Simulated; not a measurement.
A set of 12 reactions (group exchange), with CCSD(T)/CBS values in kJ/mol:

| reaction | ΔE |
| --- | --- |
| `BC(F)C[SiH3]` + `OBCCl` → `BC(Cl)BO` + `FCC[SiH3]` | -20.2 |
| `C=C[SiH2][SiH](O)O` + `C=O` → `O=C[SiH](O)O` + `C=C[SiH3]` | -1.4 |
| `[OH][Zr]([Cl])([Cl])[Cl]` + `CI` → `[OH][Zr]([Cl])([Cl])[I]` + `CCl` | 31.0 |
| `BC([SiH3])BCl` + `[BH2][AlH2]` → `[BH2][AlH][SiH3]` + `BCBCl` | 19.1 |
| `C[Se]CN` + `FC(F)F` → `C[Se]C(F)(F)F` + CH₃NH₂ | 27.8 |
| `OC1([SeH])CC1` + `BCN=C` → `BC/N=C/[SeH]` + `OC1CC1` | -3.9 |
| `C[SiH2]C=C(F)F` + `N[SiH](O)Cl` → `C[SiH2][SiH](N)O` + `FC(F)=CCl` | 221.7 |
| `CC#C[O][GeH3]` + `C[CH2][AlH][CH3]` → `[CH3][AlH][CH2][GeH3]` + `CC#COC` | 59.8 |
| `[SH][SnH2][SeH]` + `Cl[CH2][GeH3]` → `Cl[CH2][GeH2][SeH]` + `[SH][SnH3]` | 27.3 |
| `C=CB(Cl)Cl` + GeH₄ → `Cl[B](Cl)[GeH3]` + `C=C` | 32.1 |
| `C=C[SiH2][AsH2]` + `NC(=O)S` → `C=C[SiH2]C(=O)S` + `N[AsH2]` | 90.7 |
| `C[CH2][GeH2][Cl]` + `c1cscn1` → `Cc1cncs1` + `[CH3][GeH2][Cl]` | -17.2 |

Calculated with an electronic-structure code (gas phase, PBE0-D4/def2-TZVP geometries, no zero-point term in ΔE). CBS: MP2 limit from def2 TZ/QZ plus the TZ coupled-cluster correction, frozen cores. This one scheme is used for every species. DFT in def2-TZVPP. B3LYP here is the variant with VWN-RPA as its local correlation; programs differ in this. def2 core potentials past Kr. For As, Ge, I, Se, Sn, Zr outer-core shells are correlated without core-valence functions, which leaves a few kJ/mol of doubt a bond. Scalar relativity is left out up to krypton. Each species was taken in one conformer, which may not be the lowest.

(1) Give the mean, mean absolute and largest difference (level minus CCSD(T)/CBS, kJ/mol) for: PBE-D4, B3LYP-D4, ωB97M-V, B2PLYP, PBE, r2SCAN, PBE0, B3LYP, HF/def2-TZVPP, SCS-MP2/def2-TZVPP, CCSD/def2-TZVPP, HF/def2-QZVPP, HF/CBS(def2), MP2/CBS(def2). (Best estimate.)

The largest T1 diagnostic in the set is 0.016, for `C=C[SiH2]C(=O)S` (customary mark 0.02).

CCSD(T)/CBS is a level of theory with its own doubt, and the functionals carry their triple-zeta basis error, so these figures describe this set and don't rank the functionals.

Answers

(1) The calculation gave: 
```json
{"level": "PBE-D4", "mean": "-3.1", "mean absolute": "6.7", "largest": "-26.9"}
{"level": "B3LYP-D4", "mean": "-1.3", "mean absolute": "3.8", "largest": "-9.9"}
{"level": "ωB97M-V", "mean": "0.0", "mean absolute": "3.7", "largest": "-7.3"}
{"level": "B2PLYP", "mean": "-1.3", "mean absolute": "3.2", "largest": "-7.0"}
{"level": "PBE", "mean": "-4.1", "mean absolute": "6.7", "largest": "-26.8"}
{"level": "r2SCAN", "mean": "-0.8", "mean absolute": "4.3", "largest": "11.3"}
{"level": "PBE0", "mean": "-2.1", "mean absolute": "6.1", "largest": "15.8"}
{"level": "B3LYP", "mean": "-2.9", "mean absolute": "5.0", "largest": "-14.4"}
{"level": "HF/def2-TZVPP", "mean": "0.1", "mean absolute": "7.6", "largest": "15.6"}
{"level": "SCS-MP2/def2-TZVPP", "mean": "0.2", "mean absolute": "4.5", "largest": "-8.1"}
{"level": "CCSD/def2-TZVPP", "mean": "-0.9", "mean absolute": "2.3", "largest": "-9.9"}
{"level": "HF/def2-QZVPP", "mean": "0.3", "mean absolute": "7.6", "largest": "16.2"}
{"level": "HF/CBS(def2)", "mean": "0.3", "mean absolute": "7.6", "largest": "16.2"}
{"level": "MP2/CBS(def2)", "mean": "2.7", "mean absolute": "4.3", "largest": "12.5"}
```

Wall-clock times of runs on species here (4 to 14 atoms): PBE-D4/def2-TZVPP single point (48 runs), 0.4 to 5.5 s each on 2 to 4 threads, plus one NVIDIA H100 GPU for one of the runs; B3LYP-D4/def2-TZVPP single point (48 runs), 0.5 to 12 s each on 2 to 4 threads, plus one NVIDIA H100 GPU for one of the runs; wB97M-V/def2-TZVPP single point (48 runs), 1.2 to 26 s each on 2 to 4 threads, plus one NVIDIA H100 GPU for one of the runs; MP2/def2-QZVPP single point (41 runs), 4.4 to 49 s each on 2 to 4 threads, plus one NVIDIA H100 GPU for one of the runs; CCSD(T)/def2-QZVPP single point (7 runs), 7 s to 3.7 min each on 2 to 4 threads, plus one NVIDIA H100 GPU for one of the runs; PBE0-D4/def2-TZVP vibrational analysis (34 runs), 4 s to 5.4 min each on 2 to 4 threads. They ran on various AMD EPYC, Arm Neoverse and Intel Xeon processors (where recorded). Some hosts and some GPUs were shared, and the program was a development build.
